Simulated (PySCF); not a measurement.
Electric field gradients of Mo(CO)6, C$_{6}$MoO$_{6}$

Bonds: Mo1-C2 1.980 Å, Mo1-C4 1.980 Å, Mo1-C6 1.980 Å, Mo1-C8 1.980 Å, Mo1-C10 1.980 Å, Mo1-C12 1.980 Å, C2-O3 1.135 Å, C4-O5 1.135 Å, C6-O7 1.135 Å, C8-O9 1.135 Å, C10-O11 1.135 Å, C12-O13 1.135 Å.

Calculated values (PySCF integrals, density fitting): field gradients with picture change, PBE/pcJ-1 (dyall-v2z on Mo), spin–orbit X2C-1e with SNSO screening, gas phase, Gaussian nuclear model, GFN2-xTB geometry. The geometry comes from tight binding, so the shape of the complex may be an artefact.

Quadrupole moments (barn): 17O -0.02558.

Question: Give Vzz, the asymmetry η and eQq/h.

Answer: 
| nucleus | atoms | Vzz (au) | η | eQq/h (MHz) |
| --- | --- | --- | --- | --- |
| 17O | O3/O5/O7/O9/O11/O13 | -0.295 | 0.00 | 1.77 |

The PBE/pcJ-1 Mo:dyall-v2z NMR shielding run behind this (13 atoms in its input) took 5.8 min (wall time) on one thread of Arm Neoverse V1, with a peak memory of 2.5 GiB. The host was shared with other jobs, which can slow a run.
